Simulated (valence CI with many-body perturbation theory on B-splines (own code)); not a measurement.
## Fr⁷²⁺: calculated level list

Method: valence CI with perturbative core correlation (CI+MBPT): five valence electrons over a frozen Dirac-Fock core [Ne], a basis of 11 s, 11 p, 10 d, 8 f, 5 g, 2 h functions for each j, with the one-electron correlation potential Σ1 (screened to all orders), the two-electron term Σ2, the three-electron term Σ3, Breit, model QED; selected single and double excitations, second order for the rest, scaled by the run's own slope (own B-spline code, finite nucleus).

No measured spectrum was set against this ion. As an estimate, large intervals hold to a few tenths of a per cent, small ones and those within an open d or f shell to about a per cent. Among the levels kept, up to 3300 cm⁻¹ of a level comes from second order outside the variational space, and about a tenth of that is noise between levels of different J, which matters for small intervals.

Levels 1 to 45 of 172, with energies above the lowest level, (3s^2 3p1/2^2 3p3/2) J=3/2. "Leading %" is the weight of the configuration and term that name the level; weights of strongly mixed levels are sums over their largest components and can fall short. In the jj column 3d3/2^4 stands for four electrons in 3d with j = 3/2.

| No. | Configuration | Term | J | E (eV) | Leading % | Leading jj | Second component |
| --- | --- | --- | --- | --- | --- | --- | --- |
| 1 | 3s2 3p3 | 2P° | 3/2 | 0.0 | 49 | 3s^2 3p1/2^2 3p3/2 (100 %) | 27 % 3s2 3p3 2D° |
| 2 | 3s2 3p2 3d | 2D | 3/2 | 283.2 | 43 | 3s^2 3p1/2^2 3d3/2 (100 %) | 33 % 3s2 3p2 3d 4F |
| 3 | 3s2 3p2 3d | 2D | 5/2 | 472.4 | 35 | 3s^2 3p1/2^2 3d5/2 (99 %) | 19 % 3s2 3p2 3d 4D |
| 4 | 3s2 3p3 | 4S° | 3/2 | 765.2 | 55 | 3s^2 3p1/2 3p3/2^2 (100 %) | 44 % 3s2 3p3 2D° |
| 5 | 3s2 3p3 | 2D° | 5/2 | 779.0 | 99 | 3s^2 3p1/2 3p3/2^2 (99 %) |  |
| 6 | 3s2 3p3 | 2P° | 1/2 | 798.2 | 99 | 3s^2 3p1/2 3p3/2^2 (99 %) |  |
| 7 | 3s 3p4 | 4P | 5/2 | 993.5 | 65 | 3s 3p1/2^2 3p3/2^2 (94 %) | 29 % 3s 3p4 2D |
| 8 | 3s 3p4 | 2P | 3/2 | 1026.0 | 30 | 3s 3p1/2^2 3p3/2^2 (57 %) | 20 % 3s 3p4 2D |
| 9 | 3s 3p4 | 2S | 1/2 | 1031.7 | 52 | 3s 3p1/2^2 3p3/2^2 (80 %) | 20 % 3s 3p4 4P |
| 10 | 3s2 3p2 3d | 4F | 5/2 | 1044.3 | 47 | 3s^2 3p1/2 3p3/2 3d3/2 (98 %) | 43 % 3s2 3p2 3d 2F |
| 11 | 3s2 3p2 3d | 4D | 1/2 | 1049.0 | 78 | 3s^2 3p1/2 3p3/2 3d3/2 (97 %) | 14 % 3s2 3p2 3d 2P |
| 12 | 3s2 3p2 3d | 4F | 3/2 | 1050.3 | 28 | 3s^2 3p1/2 3p3/2 3d3/2 (87 %) | 27 % 3s2 3p2 3d 4D |
| 13 | 3s2 3p2 3d | 2G | 7/2 | 1059.0 | 56 | 3s^2 3p1/2 3p3/2 3d3/2 (99 %) | 25 % 3s2 3p2 3d 2F |
| 14 | 3s2 3p2 3d | 2D | 5/2 | 1097.1 | 37 | 3s^2 3p1/2 3p3/2 3d3/2 (95 %) | 25 % 3s2 3p2 3d 2F |
| 15 | 3s2 3p2 3d | 2P | 1/2 | 1112.3 | 34 | 3s^2 3p1/2 3p3/2 3d3/2 (84 %) | 28 % 3s2 3p2 3d 4P |
| 16 | 3s2 3p2 3d | 2D | 3/2 | 1115.3 | 25 | 3s^2 3p1/2 3p3/2 3d3/2 (71 %) | 20 % 3s2 3p2 3d 4P |
| 17 | 3s2 3p2 3d | 4D | 7/2 | 1216.5 | 48 | 3s^2 3p1/2 3p3/2 3d5/2 (100 %) | 37 % 3s2 3p2 3d 4F |
| 18 | 3s2 3p2 3d | 2G | 9/2 | 1231.9 | 64 | 3s^2 3p1/2 3p3/2 3d5/2 (100 %) | 35 % 3s2 3p2 3d 4F |
| 19 | 3s2 3p2 3d | 2P | 3/2 | 1233.3 | 47 | 3s^2 3p1/2 3p3/2 3d5/2 (98 %) | 23 % 3s2 3p2 3d 4P |
| 20 | 3s2 3p2 3d | 2F | 5/2 | 1237.5 | 40 | 3s^2 3p1/2 3p3/2 3d5/2 (99 %) | 23 % 3s2 3p2 3d 2D |
| 21 | 3s2 3p2 3d | 2D | 5/2 | 1258.7 | 40 | 3s^2 3p1/2 3p3/2 3d5/2 (97 %) | 38 % 3s2 3p2 3d 4P |
| 22 | 3s2 3p2 3d | 2F | 7/2 | 1262.3 | 67 | 3s^2 3p1/2 3p3/2 3d5/2 (99 %) | 17 % 3s2 3p2 3d 4F |
| 23 | 3s 3p3 3d | 4D° | 5/2 | 1272.4 | 29 | 3s 3p1/2^2 3p3/2 3d3/2 (97 %) | 17 % 3s 3p3 3d 6D° |
| 24 | 3s2 3p2 3d | 2D | 3/2 | 1273.2 | 60 | 3s^2 3p1/2 3p3/2 3d5/2 (99 %) | 23 % 3s2 3p2 3d 2P |
| 25 | 3s 3p3 3d | 4D° | 3/2 | 1274.7 | 28 | 3s 3p1/2^2 3p3/2 3d3/2 (97 %) | 20 % 3s 3p3 3d 6D° |
| 26 | 3s2 3p2 3d | 2P | 1/2 | 1277.2 | 55 | 3s^2 3p1/2 3p3/2 3d5/2 (98 %) | 38 % 3s2 3p2 3d 2S |
| 27 | 3s 3p3 3d | 4P° | 1/2 | 1278.1 | 47 | 3s 3p1/2^2 3p3/2 3d3/2 (98 %) | 25 % 3s 3p3 3d 6D° |
| 28 | 3s 3p3 3d | 2F° | 7/2 | 1286.2 | 25 | 3s 3p1/2^2 3p3/2 3d3/2 (97 %) | 22 % 3s 3p3 3d 4F° |
| 29 | 3s 3p3 3d | 2D° | 3/2 | 1307.1 | 20 | 3s 3p1/2^2 3p3/2 3d3/2 (83 %) | 12 % 3s 3p3 3d 4D° |
| 30 | 3s2 3p 3d2 | 4G° | 5/2 | 1316.6 | 19 | 3s 3p1/2^2 3p3/2 3d3/2 (62 %) | 18 % 3s 3p3 3d 2F° |
| 31 | 3s 3p3 3d | 4D° | 1/2 | 1324.5 | 40 | 3s 3p1/2^2 3p3/2 3d3/2 (84 %) | 26 % 3s 3p3 3d 2P° |
| 32 | 3s2 3p 3d2 | 4G° | 5/2 | 1349.0 | 32 | 3s^2 3p1/2 3d3/2^2 (61 %) | 22 % 3s2 3p 3d2 2F° |
| 33 | 3s2 3p 3d2 | 2P° | 1/2 | 1400.6 | 40 | 3s^2 3p1/2 3d3/2^2 (84 %) | 32 % 3s2 3p 3d2 4D° |
| 34 | 3s2 3p 3d2 | 2D° | 3/2 | 1406.0 | 35 | 3s^2 3p1/2 3d3/2^2 (82 %) | 27 % 3s2 3p 3d2 4F° |
| 35 | 3s 3p3 3d | 4F° | 9/2 | 1444.0 | 51 | 3s 3p1/2^2 3p3/2 3d5/2 (99 %) | 26 % 3s 3p3 3d 6D° |
| 36 | 3s 3p3 3d | 4D° | 5/2 | 1465.7 | 29 | 3s 3p1/2^2 3p3/2 3d5/2 (97 %) | 20 % 3s 3p3 3d 4P° |
| 37 | 3s 3p3 3d | 4D° | 7/2 | 1474.0 | 33 | 3s 3p1/2^2 3p3/2 3d5/2 (94 %) | 20 % 3s 3p3 3d 2F° |
| 38 | 3s 3p3 3d | 2D° | 3/2 | 1478.9 | 35 | 3s 3p1/2^2 3p3/2 3d5/2 (93 %) | 17 % 3s 3p3 3d 4D° |
| 39 | 3s 3p3 3d | 2F° | 7/2 | 1493.1 | 26 | 3s 3p1/2^2 3p3/2 3d5/2 (85 %) | 17 % 3s 3p3 3d 4D° |
| 40 | 3s 3p3 3d | 2P° | 1/2 | 1506.7 | 47 | 3s 3p1/2^2 3p3/2 3d5/2 (96 %) | 30 % 3s 3p3 3d 4D° |
| 41 | 3s 3p3 3d | 2D° | 5/2 | 1509.5 | 16 | 3s 3p1/2^2 3p3/2 3d5/2 (70 %) | 11 % 3s2 3p 3d2 4F° |
| 42 | 3s 3p3 3d | 2P° | 3/2 | 1513.1 | 26 | 3s 3p1/2^2 3p3/2 3d5/2 (82 %) | 11 % 3s 3p3 3d 4P° |
| 43 | 3s2 3p 3d2 | 4G° | 7/2 | 1519.6 | 52 | 3s^2 3p1/2 3d3/2 3d5/2 (96 %) | 15 % 3s2 3p 3d2 2G° |
| 44 | 3s2 3p 3d2 | 2D° | 5/2 | 1525.0 | 23 | 3s^2 3p1/2 3d3/2 3d5/2 (90 %) | 19 % 3s2 3p 3d2 4G° |
| 45 | 3s2 3p 3d2 | 4D° | 3/2 | 1532.1 | 42 | 3s^2 3p1/2 3d3/2 3d5/2 (97 %) | 19 % 3s2 3p 3d2 2D° |

The ionisation energy to 3s2 3p2 3P_0 of the next ion comes out as 8954.9 eV (NIST: 8950 ± 70 eV (theoretical)). All 172 levels together are meant to be complete up to 2434.9 eV.

The run behind this took 2.7 min on one thread of Arm Neoverse V1. The host was shared, so the time is rough.
